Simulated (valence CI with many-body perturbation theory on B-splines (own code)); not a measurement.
# Hs⁷⁷⁺: electric-dipole lines

Method: configuration interaction combined with many-body perturbation theory (CI+MBPT): three valence electrons over a frozen Dirac-Fock core [Ar] 3d10, a basis of 11 s, 11 p, 10 d, 8 f, 5 g, 2 h functions for each j, with the one-electron correlation potential Σ1, the two-electron term Σ2, the three-electron term Σ3, Breit, model QED; selected CI, second order for the rest, scaled by the run's own slope (own B-spline code, finite nucleus).

The last digits are not significant, and no measured levels were compared; by estimate large intervals hold to a few tenths of a per cent, small ones and those within an open d or f shell to about a per cent.

Lines 51 to 100 of 556 in falling wavelength, among levels below 2939.4 eV, chosen from the strongest by gf and those to the six lowest levels. Wavelengths and rates use the calculated energies. Electric multipoles are in the length gauge with retardation, E1 and E2 with the static RPA response of the core. Weak lines are less certain than strong ones. Lines between different terms over intervals too small for the method are left out, as are lines whose strength nearly cancels. Where a level lies close to another of its J and parity, the split of strength between their lines is uncertain. The highest levels of a list are the least certain.

Levels are named by their leading jj configuration (3d3/2^4 stands for four electrons in 3d with j = 3/2), which in mixed levels can hold well under half, so a name can repeat and another be missing. Letters in brackets count levels of one name in rising energy.

```
λ vac (nm)                          Upper                          Lower   A (s⁻¹)  log gf  Branch %
     5.834  (4p1/2 4p3/2 4f5/2) J=7/2 [a]         (4s 4p3/2 4f5/2) J=9/2  8.21e+10   -0.47       0.4
     5.831  (4p1/2 4p3/2 4f7/2) J=9/2 [b]     (4s 4p3/2 4f7/2) J=9/2 [a]  5.88e+10   -0.52       0.6
     5.829          (4p1/2^2 4d5/2) J=5/2         (4s 4p1/2 4d5/2) J=7/2  1.43e+11   -0.36       7.9
     5.826  (4p1/2 4p3/2 4f7/2) J=9/2 [a]        (4s 4p3/2 4f7/2) J=11/2  1.12e+11   -0.24       0.7
     5.822  (4p1/2 4p3/2 4f5/2) J=7/2 [c]         (4s 4d3/2 4d5/2) J=9/2  1.10e+11   -0.35       0.5
     5.757  (4p1/2 4p3/2 4d5/2) J=7/2 [a]         (4s 4p3/2 4d5/2) J=9/2  1.15e+11   -0.34       0.7
     5.751          (4p1/2 4p3/2^2) J=3/2             (4s 4p3/2^2) J=5/2  1.19e+11   -0.63       0.4
     5.733  (4p1/2 4p3/2 4d5/2) J=5/2 [b]     (4s 4p3/2 4d5/2) J=7/2 [a]  7.10e+10   -0.68       0.4
     5.729  (4p1/2 4p3/2 4f5/2) J=5/2 [b]     (4s 4p3/2 4f5/2) J=7/2 [a]  6.26e+10   -0.73       0.3
     5.715     (4p1/2 4p3/2 4f7/2) J=11/2        (4s 4p3/2 4f7/2) J=11/2  7.20e+10   -0.37       0.7
     5.712          (4p1/2^2 4p3/2) J=3/2         (4s 4p1/2 4p3/2) J=5/2  1.64e+11   -0.49       1.8
     5.712  (4p1/2 4p3/2 4d5/2) J=7/2 [b]     (4s 4p3/2 4d5/2) J=7/2 [a]  4.38e+10   -0.77       0.3
     5.684          (4p1/2 4p3/2^2) J=5/2             (4s 4p3/2^2) J=5/2  7.82e+10   -0.64       0.4
     5.623      (4p1/2 4p3/2 4d5/2) J=9/2         (4s 4p3/2 4d5/2) J=9/2  7.43e+10   -0.45       0.7
     5.616  (4p1/2 4p3/2 4d3/2) J=5/2 [b]         (4s 4p3/2 4d3/2) J=7/2  1.25e+11   -0.45       0.3
     5.334          (4p1/2^2 4p3/2) J=3/2     (4s 4p1/2 4p3/2) J=3/2 [a]  4.32e+10   -1.13       0.5
     5.104     (4s 4p1/2 4d3/2) J=3/2 [a]     (4s 4p1/2 4p3/2) J=3/2 [b]  5.35e+10   -1.08       5.5
     4.806         (4s 4p1/2 4d3/2) J=5/2     (4s 4p1/2 4p3/2) J=3/2 [b]  1.58e+10   -1.48      12.3
     4.737     (4s 4p1/2 4d3/2) J=3/2 [a]         (4s 4p1/2 4p3/2) J=5/2  1.87e+10   -1.60       1.9
     4.561      (4p1/2 4d3/2 4d5/2) J=9/2      (4p1/2 4p3/2 4d5/2) J=9/2  1.04e+11   -0.49       3.7
     4.498      (4p1/2 4d3/2 4f5/2) J=9/2      (4p1/2 4d3/2 4d5/2) J=9/2  8.06e+10   -0.61      37.9
     4.479         (4s 4p1/2 4d3/2) J=5/2         (4s 4p1/2 4p3/2) J=5/2  6.53e+10   -0.93      51.1
     4.473     (4s 4p1/2 4d3/2) J=3/2 [a]     (4s 4p1/2 4p3/2) J=3/2 [a]  1.76e+10   -1.67       1.8
     4.424         (4s 4p1/2 4d3/2) J=1/2     (4s 4p1/2 4p3/2) J=3/2 [b]  6.01e+09   -2.45       0.0
     4.349     (4s 4p1/2 4d3/2) J=3/2 [b]     (4s 4p1/2 4p3/2) J=3/2 [b]  1.26e+10   -1.84       0.0
     4.242             (4s^2 4d3/2) J=3/2             (4s^2 4p3/2) J=3/2  3.70e+10   -1.40       0.1
     4.242         (4s 4p1/2 4d3/2) J=5/2     (4s 4p1/2 4p3/2) J=3/2 [a]  1.38e+09   -2.65       1.1
     4.080     (4s 4p1/2 4d3/2) J=3/2 [b]         (4s 4p1/2 4p3/2) J=5/2  7.04e+08   -3.15       0.0
     3.942         (4s 4p1/2 4d3/2) J=1/2     (4s 4p1/2 4p3/2) J=3/2 [a]  1.88e+10   -2.06       0.1
     3.893         (4s 4d5/2 4f7/2) J=7/2             (4s 4d5/2^2) J=7/2  1.59e+11   -0.54       6.4
     3.883     (4s 4p1/2 4d3/2) J=3/2 [b]     (4s 4p1/2 4p3/2) J=3/2 [a]  3.65e+10   -1.48       0.1
     3.851        (4s 4d3/2 4f7/2) J=11/2         (4s 4d3/2 4d5/2) J=9/2  7.90e+10   -0.68       0.3
     3.821     (4s 4p3/2 4f7/2) J=7/2 [b]     (4s 4p3/2 4d5/2) J=5/2 [b]  3.11e+11   -0.26       1.4
     3.809  (4p1/2 4p3/2 4f7/2) J=7/2 [b]  (4p1/2 4p3/2 4d5/2) J=7/2 [b]  1.04e+11   -0.74       0.9
     3.807  (4p1/2 4p3/2 4f7/2) J=7/2 [a]  (4p1/2 4p3/2 4d5/2) J=5/2 [b]  2.63e+11   -0.34       1.6
     3.789  (4p1/2 4p3/2 4f7/2) J=9/2 [b]  (4p1/2 4p3/2 4d5/2) J=7/2 [b]  2.62e+11   -0.25       2.5
     3.788     (4s 4d3/2 4f7/2) J=9/2 [a]     (4s 4p3/2 4f5/2) J=7/2 [a]  1.28e+11   -0.56       0.6
     3.783         (4s 4d5/2 4f7/2) J=9/2             (4s 4d5/2^2) J=9/2  2.18e+11   -0.33       9.3
     3.783         (4s 4p3/2 4f7/2) J=3/2         (4s 4p3/2 4d5/2) J=1/2  3.89e+11   -0.48      23.5
     3.776     (4s 4d3/2 4f7/2) J=7/2 [a]     (4s 4p3/2 4f5/2) J=5/2 [a]  1.11e+11   -0.72       0.5
     3.750      (4p1/2 4p3/2 4f7/2) J=3/2      (4p1/2 4p3/2 4d5/2) J=1/2  3.33e+11   -0.55       3.0
     3.738     (4s 4p3/2 4f7/2) J=9/2 [a]     (4s 4p3/2 4d5/2) J=7/2 [a]  2.82e+11   -0.23      14.4
     3.734  (4p1/2 4p3/2 4f7/2) J=5/2 [b]  (4p1/2 4p3/2 4d5/2) J=3/2 [b]  3.21e+11   -0.40       2.1
     3.734     (4s 4p3/2 4f7/2) J=7/2 [a]     (4s 4p3/2 4d5/2) J=7/2 [a]  1.39e+11   -0.63       2.3
     3.726     (4s 4d3/2 4f7/2) J=7/2 [b]     (4s 4d3/2 4d5/2) J=5/2 [b]  2.58e+11   -0.37       1.2
     3.713     (4s 4d3/2 4f7/2) J=5/2 [b]     (4s 4d3/2 4d5/2) J=3/2 [b]  3.07e+11   -0.42       1.1
     3.705         (4s 4d3/2 4f7/2) J=3/2         (4s 4d3/2 4d5/2) J=1/2  4.31e+11   -0.45       1.7
     3.701     (4s 4p1/2 4f7/2) J=7/2 [b]     (4s 4p1/2 4d5/2) J=5/2 [b]  5.42e+11   -0.05      78.5
     3.697         (4s 4p1/2 4f7/2) J=5/2         (4s 4p1/2 4d5/2) J=3/2  6.64e+11   -0.09      73.7
     3.693     (4s 4p3/2 4f7/2) J=5/2 [b]     (4s 4p3/2 4d5/2) J=3/2 [b]  4.34e+11   -0.27       1.9
```

Cost: the run behind this needed 84 s of wall time on one thread of AMD EPYC 7R43 (Zen 3). The host was shared, so the time is rough.
